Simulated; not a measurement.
Consider the redistribution: `[NH2][Hf]([F])([F])[Cl]` + `C#C[SiH2]S` → `[F][Hf]([F])([SH])[Cl]` + `C#C[SiH2]N`.

Gas-phase electronic energies from the program, PBE0-D4/def2-TZVP geometries. CBS: MP2 limit from def2 TZ/QZ plus the TZ coupled-cluster correction, frozen cores. Functionals use def2-TZVPP. B3LYP here is the variant with VWN-RPA as its local correlation; programs differ in this. HSE06 is defined as in plane-wave codes. def2 core potentials past Kr. For Hf outer-core shells are correlated without core-valence functions, which leaves a few kJ/mol of doubt a bond. One conformer a species, not always the lowest.

`[NH2][Hf]([F])([F])[Cl]`:

Z-matrix (Å, degrees):
```
Hf
F 1 1.900
F 1 1.900 2 113.6
N 1 2.008 2 107.2 3 -118.2
Cl 1 2.358 2 109.3 3 122.4
H 4 1.011 1 125.6 2 151.3
H 4 1.011 1 125.6 2 -29.3
```

`C#C[SiH2]S`:

Cartesian coordinates in Å:
```
C -0.698 0.533 -2.190
C -0.427 0.129 -1.087
Si -0.015 -0.475 0.578
S 1.262 1.007 1.432
H -0.937 0.891 -3.166
H 0.670 -1.786 0.473
H -1.259 -0.639 1.367
H 1.404 0.341 2.592
```

`[F][Hf]([F])([SH])[Cl]`:

Z-matrix (Å, degrees):
```
Hf
F 1 1.887
S 1 2.430 2 106.9
F 1 1.890 2 111.8 3 -118.3
Cl 1 2.338 2 110.4 3 120.5
H 3 1.348 1 90.7 2 -159.3
```

`C#C[SiH2]N`:

```xyz
9

C    -1.035    2.185   -0.127
C    -0.333    1.220    0.053
Si    0.720   -0.262    0.316
N     0.075   -1.733   -0.277
H    -1.653    3.039   -0.284
H     0.913   -0.399    1.779
H     2.003   -0.007   -0.379
H     0.024   -1.889   -1.271
H    -0.713   -2.154    0.190
```

(1) Is it downhill or uphill in electronic energy at CCSD(T)/CBS, and by how much? (An estimate is asked.)

(2) What do these levels give: LDA (SPW92), PBE-D4, BLYP-D4, B97M-V, r2SCANh-D4, HSE06-D4, CAM-B3LYP-D4, r2SCAN, B3LYP, RPA@PBE/def2-TZVPP, CCSD/def2-TZVPP, MP2/CBS(def2)? (Best estimate.)

Largest T1 diagnostic among the species: 0.016.

Results:

(1) The program gave: Downhill: ΔE = -3.8 kcal/mol.

(2) The calculation gave: LDA (SPW92) -4.0, PBE-D4 -3.0, BLYP-D4 -3.1, B97M-V -4.6, r2SCANh-D4 -4.2, HSE06-D4 -3.5, CAM-B3LYP-D4 -3.8, r2SCAN -4.1, B3LYP -4.0, RPA@PBE/def2-TZVPP -4.0, CCSD/def2-TZVPP -3.9, MP2/CBS(def2) -3.8 kcal/mol.

From BLYP to BHLYP (50 % exact exchange), in def2-TZVPP and without D4, ΔE moves by −0.9 kcal/mol. At CCSD(T), def2-SVP lies +2.1 kcal/mol from the extrapolated value and def2-TZVPP −0.4 kcal/mol.

Wall-clock times of runs on species here (6 to 9 atoms): BLYP-D4/def2-TZVPP single point (4 runs), 1.6 to 2.9 s each on 2 to 4 threads; PBE0-D4/def2-TZVPP single point (4 runs), 2.3 to 4.1 s each on 2 to 4 threads; CCSD(T)/def2-SVP single point (4 runs), 2.6 to 12 s each on 2 to 4 threads; r2SCANh-D4/def2-TZVPP single point (4 runs), 4.2 to 7.5 s each on 2 to 4 threads; PBE0-D4/def2-TZVP relaxation (4 runs), 22 to 31 s each on 2 to 4 threads, plus one NVIDIA H100 GPU for one of the runs; PBE0-D4/def2-TZVP vibrational analysis (4 runs), 44 s to 2.8 min each on 2 to 4 threads, plus one NVIDIA H100 GPU for one of the runs. They ran on various AMD EPYC, Arm Neoverse and Intel Xeon processors. The hosts and some GPUs were shared with other jobs. The program was a development build.
